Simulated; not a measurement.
Calculated with an electronic-structure code (gas phase, PBE0-D4/def2-TZVP geometries, no zero-point term in ΔE). CCSD(T)/CBS adds triple-zeta CCSD(T) − MP2 to the extrapolated MP2 energy (def2 sets, frozen cores). Functionals use def2-TZVPP. B3LYP here is the variant with VWN-RPA as its local correlation; programs differ in this. For Ge outer-core shells are correlated without core-valence functions, which leaves a few kJ/mol of doubt a bond. Scalar relativity is left out up to krypton. Each species was taken in one conformer, which may not be the lowest.

`B[CH2][GeH2][F]` + `C=CC[SiH3]` → `BC(=C)C[SiH3]` + `[CH3][GeH2][F]`  (formal exchange of groups at a B–C bond)

```tsv
level	ΔE (kJ/mol)	difference from CCSD(T)/CBS
PBE-D4	-5.5	-0.2
r2SCAN-D4	-4.5	0.8
PBE0-D4	-5.0	0.3
B3LYP-D4	-7.6	-2.3
ωB97X-V	-5.2	0.1
ωB97M-V	-5.0	0.3
B2PLYP	-5.8	-0.5
PBE	-3.4	1.9
r2SCAN	-3.9	1.4
PBE0	-3.1	2.2
B3LYP	-4.3	1.0
HF/def2-TZVPP	-4.3	1.0
MP2/def2-TZVPP	-7.4	-2.1
SCS-MP2/def2-TZVPP	-7.1	-1.8
CCSD/def2-TZVPP	-4.5	0.8
CCSD(T)/def2-TZVPP	-6.0	-0.7
HF/def2-QZVPP	-4.4	0.9
MP2/def2-QZVPP	-7.0	-1.7
SCS-MP2/def2-QZVPP	-6.9	-1.6
HF/CBS(def2)	-4.4	0.9
MP2/CBS(def2)	-6.7	-1.4
CCSD/CBS(def2)	-3.8	1.5
CCSD(T)/CBS	-5.3	0
```

Largest T1 diagnostic among the species: 0.012.

The D4 term adds −3.3 kJ/mol with B3LYP and −1.9 kJ/mol with PBE0; it sums over pairs of atoms, weighted by their polarisabilities, and B3LYP, whose exchange is more repulsive, gets the larger term.

CCSD(T)/CBS has its own doubt, a few kJ/mol and more with outer-core shells, so smaller differences from it don't rank the levels.

Wall times of runs on species here (8 to 14 atoms): PBE0-D4/def2-TZVPP single point (4 runs), 2.1 to 3.8 s each; r2SCAN-D4/def2-TZVPP single point (4 runs), 2.9 to 7 s each; MP2/def2-QZVPP single point (4 runs), 13 to 35 s each; PBE0-D4/def2-TZVP vibrational analysis (3 runs), 66 s to 3.2 min each. They ran on 2 to 4 threads of various Arm Neoverse and Intel Xeon processors (where recorded). Some hosts were shared with other jobs. The program was a development build.
